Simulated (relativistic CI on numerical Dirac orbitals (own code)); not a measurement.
## Electric-dipole transitions in Og40+

Calculated at this level of theory: Dirac-Coulomb-Breit CI, orbitals from a KLI potential per configuration, model QED (radiative potential, 1s self-energy scaled to tabulated hydrogen-like ionisation energies up to Z = 110 and extrapolated), unscaled Slater integrals (own radial code, finite nucleus).

CI space (outside the closed core [Kr] 4d10 4f14): 5s²5p⁶5d¹⁰, 5s²5p⁶5d⁹5f, 5s²5p⁶5d⁹6s, 5s²5p⁶5d⁹5g, 5s²5p⁵5d¹⁰5f, 5s²5p⁶5d⁹6p, 5s²5p⁵5d¹⁰5g, 5s5p⁶5d¹⁰5f, 5s²5p⁶5d⁹6d, 5s²5p⁵5d¹⁰6s, 5s5p⁶5d¹⁰5g, 5s²5p⁶5d⁹6f, 5s²5p⁶5d⁹7s, 5s²5p⁵5d¹⁰6p, 5s²5p⁶5d⁹7p, 5s²5p⁶5d⁹6g, 5p⁶5d¹⁰5f², 5p⁶5d⁹5f³, 5p⁶5d⁹5f²6s, 5p⁶5d⁹5f²5g, 5p⁵5d¹⁰5f³, 5p⁶5d⁹5f²6p, 5p⁵5d¹⁰5f²5g. Double excitations out of closed p, d and f shells are left out; levels of such configurations are missing from the list, as are those of other unlisted configurations, and high levels can miss mixing partners. These lack a partner that the ground configuration has and come out too high: 5s²5p⁶5d⁹6d, 5s²5p⁵5d¹⁰6s, 5s²5p⁶5d⁹6f, 5s²5p⁶5d⁹7s, 5s²5p⁵5d¹⁰6p.

```tsv
λ vac (nm)	Lower	Upper	A (s⁻¹)	E lower (eV)	E upper (eV)
2.0614	5s²5p⁶5d⁹5f ³H°5 [4]	5s²5p⁶5d⁹6g ³I6 [131]	2.30e+12	230.071	831.516
2.0975	5s²5p⁶5d⁹5f ³H°6 [8]	5s²5p⁶5d⁹6g ³I7 [133]	2.58e+12	241.674	832.770
2.2558	5s²5p⁶5d⁹5f ³H°5 [20]	5s²5p⁵5d¹⁰5f ³G4 [147]	1.09e+13	295.516	845.142
2.2564	5s²5p⁶5d⁹5f ³H°4 [14]	5s²5p⁵5d¹⁰5f ³G3 [128]	1.12e+13	280.300	829.785
2.2900	5s²5p⁶5d¹⁰ ¹S0 [1]	5s²5p⁵5d¹⁰6s ¹P°1 [59]	5.70e+12	0.000	541.416
2.5461	5s²5p⁶5d¹⁰ ¹S0 [1]	5s²5p⁶5d⁹6p ¹P°1 [37]	4.93e+12	0.000	486.966
3.1161	5s²5p⁶5d¹⁰ ¹S0 [1]	5s²5p⁶5d⁹6p ³D°1 [29]	4.55e+12	0.000	397.882
3.5512	5s²5p⁶5d⁹5f ³H°5 [4]	5s²5p⁶5d⁹6d ³G4 [70]	1.00e+12	230.071	579.209
3.8843	5s²5p⁶5d¹⁰ ¹S0 [1]	5s²5p⁶5d⁹5f ¹P°1 [23]	1.36e+13	0.000	319.195
4.5004	5s²5p⁶5d⁹5f ³P°0 [2]	5s²5p⁶5d⁹5g ³D1 [46]	1.65e+12	223.471	498.968
4.5541	5s²5p⁶5d⁹5f ³P°1 [3]	5s²5p⁶5d⁹5g ³D2 [47]	9.81e+11	226.750	499.000
4.5546	5s²5p⁶5d⁹5f ³P°1 [3]	5s²5p⁶5d⁹5g ³D1 [46]	2.28e+12	226.750	498.968
4.6220	5s²5p⁶5d⁹5f ³D°2 [5]	5s²5p⁶5d⁹5g ³G3 [48]	1.20e+12	230.764	499.013
4.6222	5s²5p⁶5d⁹5f ³D°2 [5]	5s²5p⁶5d⁹5g ³D2 [47]	1.52e+12	230.764	499.000
4.6656	5s²5p⁶5d⁹5f ³F°3 [6]	5s²5p⁶5d⁹5g ³G3 [48]	1.48e+12	233.272	499.013
4.6739	5s²5p⁶5d⁹5f ³G°4 [7]	5s²5p⁶5d⁹5g ³G3 [48]	9.49e+11	233.745	499.013
4.6784	5s²5p⁶5d⁹5f ¹D°2 [9]	5s²5p⁵5d¹⁰5f ¹D2 [53]	1.48e+12	242.846	507.860
4.6847	5s²5p⁶5d⁹5f ³F°3 [6]	5s²5p⁶5d⁹5g ¹G4 [45]	1.06e+12	233.272	497.929
4.6880	5s²5p⁶5d⁹5f ¹D°2 [9]	5s²5p⁵5d¹⁰5f ¹F3 [52]	1.66e+12	242.846	507.320
4.6931	5s²5p⁶5d⁹5f ³G°4 [7]	5s²5p⁶5d⁹5g ¹G4 [45]	7.59e+11	233.745	497.929
4.7364	5s²5p⁶5d⁹5f ³H°6 [8]	5s²5p⁵5d¹⁰5f ³G5 [50]	1.14e+12	241.674	503.445
4.7478	5s²5p⁶5d⁹5f ³G°4 [7]	5s²5p⁶5d⁹5g ¹H5 [43]	1.38e+12	233.745	494.883
4.7536	5s²5p⁶5d⁹5f ³H°4 [14]	5s²5p⁶5d⁹5g ³I5 [58]	1.83e+12	280.300	541.121
4.7548	5s²5p⁶5d⁹5f ³F°4 [10]	5s²5p⁵5d¹⁰5f ³F4 [51]	1.33e+12	246.328	507.083
4.7622	5s²5p⁶5d⁹5f ³H°5 [4]	5s²5p⁶5d⁹5g ³I6 [40]	1.79e+12	230.071	490.420
4.7707	5s²5p⁶5d⁹5f ³G°3 [18]	5s²5p⁶5d⁹5g ³H4 [64]	1.26e+12	287.121	547.010
4.7862	5s²5p⁶5d⁹5f ³G°5 [11]	5s²5p⁵5d¹⁰5f ³F4 [51]	1.21e+12	248.039	507.083
4.8008	5s²5p⁶5d⁹5f ³D°3 [12]	5s²5p⁵5d¹⁰5f ¹F3 [52]	1.48e+12	249.060	507.320
4.8052	5s²5p⁶5d⁹5f ³D°3 [12]	5s²5p⁵5d¹⁰5f ³F4 [51]	1.01e+12	249.060	507.083
4.8221	5s²5p⁶5d⁹5f ³F°4 [10]	5s²5p⁵5d¹⁰5f ³G5 [50]	1.02e+12	246.328	503.445
4.8544	5s²5p⁶5d⁹5f ³G°5 [11]	5s²5p⁵5d¹⁰5f ³G5 [50]	8.03e+11	248.039	503.445
4.8550	5s²5p⁶5d⁹5g ³I6 [40]	5s²5p⁵5d¹⁰5g ³H°5 [107]	1.92e+12	490.420	745.797
4.8567	5s²5p⁶5d⁹5g ³I7 [41]	5s²5p⁵5d¹⁰5g ³H°6 [108]	1.86e+12	491.365	746.650
4.8683	5s²5p⁶5d⁹6s ³D3 [15]	5s²5p⁵5d¹⁰6s ³P°2 [54]	2.09e+12	280.997	535.675
4.9222	5s²5p⁶5d⁹5f ³H°5 [4]	5s²5p⁵5d¹⁰5f ³G4 [33]	1.26e+12	230.071	481.960
4.9584	5s²5p⁶5d⁹5f ³G°4 [22]	5s²5p⁶5d⁹5g ³H5 [66]	1.63e+12	298.835	548.881
4.9655	5s²5p⁶5d⁹5f ³H°6 [8]	5s²5p⁶5d⁹5g ³I7 [41]	1.64e+12	241.674	491.365
4.9731	5s²5p⁶5d⁹5f ³G°5 [11]	5s²5p⁶5d⁹5g ³H6 [44]	1.52e+12	248.039	497.347
4.9768	5s²5p⁶5d⁹5f ³H°5 [20]	5s²5p⁶5d⁹5g ³I6 [63]	1.68e+12	295.516	544.640
5.0156	5s²5p⁶5d⁹5f ³H°6 [8]	5s²5p⁵5d¹⁰5f ³G5 [38]	6.69e+11	241.674	488.874
5.2468	5s²5p⁶5d⁹6p ³F°2 [28]	5s²5p⁶5d⁹6d ³G3 [80]	2.02e+12	394.308	630.615
5.2644	5s²5p⁶5d⁹6p ³F°3 [27]	5s²5p⁶5d⁹6d ³G4 [70]	2.01e+12	343.693	579.209
6.0378	5s²5p⁶5d⁹6s ³D3 [15]	5s²5p⁶5d⁹6p ³F°4 [35]	1.27e+12	280.997	486.343
6.0453	5s²5p⁶5d⁹6s ³D2 [25]	5s²5p⁶5d⁹6p ³F°3 [57]	1.28e+12	333.673	538.764
10.767	5s²5p⁶5d⁹6p ³F°4 [35]	5s²5p⁶5d⁹6d ³G5 [75]	4.09e+11	486.343	601.491
```

Terms are leading LS components. Brackets give the number of a level in order of energy, since labels repeat. The list gives strong lines, with weight on those to low levels, without lines whose two gauges differ by over a factor of 2.5, among the lowest 177 of 4108 levels, so that lines to higher ones, which can be the strongest, are missing. Levels whose partners in the same complex of configurations lie outside the list can be far off, and so can their lines. Rates are taken at the computed energies, electric ones in the length gauge.

At this charge energies of transitions that change n are usually good to better than 1 %, and those within a shell (Δn = 0) to a few per cent.

LS names give the leading component of a level, which can be under half, so a name can repeat, a term be missing and a line seem to break the LS rules.

Time and hardware: the calculation behind this took 8.6 s on one thread of Intel Xeon Platinum 8259CL (Skylake/Cascade Lake). The host was shared with other jobs.
